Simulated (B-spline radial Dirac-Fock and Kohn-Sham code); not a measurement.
Auger decay of the L1 hole in Og

System: the free oganesson atom in the configuration [Rn] 5f14 6d10 7s2 7p6 (predicted ground configuration).

Method: a relativistic independent-particle model: LDA orbitals of the hole state, radiative multipoles to third order, Auger rates from the Coulomb interaction with a continuum orbital, Dirac-Fock energies. Computed with an atomic code on a B-spline grid. Kinetic energies are configuration averages from the vacuum level; the two-hole energies are estimated from single-hole states.

```tsv
transition	kinetic energy (eV)	width (meV)	share (%)
L1-L3M1	2704.3	1190	8.8
L1-L3M2	3218.0	403	3.0
L1-L3M3	6855.3	406	3.0
L1-L3M4	7682.3	2800	20.6
L1-L3M5	8267.0	2870	21.2
L1-L3N1	11732.4	252	1.9
L1-L3N4	13487.0	607	4.5
L1-L3N5	13652.1	631	4.7
L1-M1M2	21370.2	324	2.4
L1-M1M3	24971.0	290	2.1
```

Coster-Kronig rates are the weakest part of this model and often come out 1.5 to 2.5 times too large. The listed channels hold 72 % of the non-radiative rate. Summed by principal shells, of 13.5 eV in all: LLM 56.6 %, LLN 15.9 %, LMM 11.5 %, LLO 5.8 %, LMN 5.7 %, LMO 1.6 %.
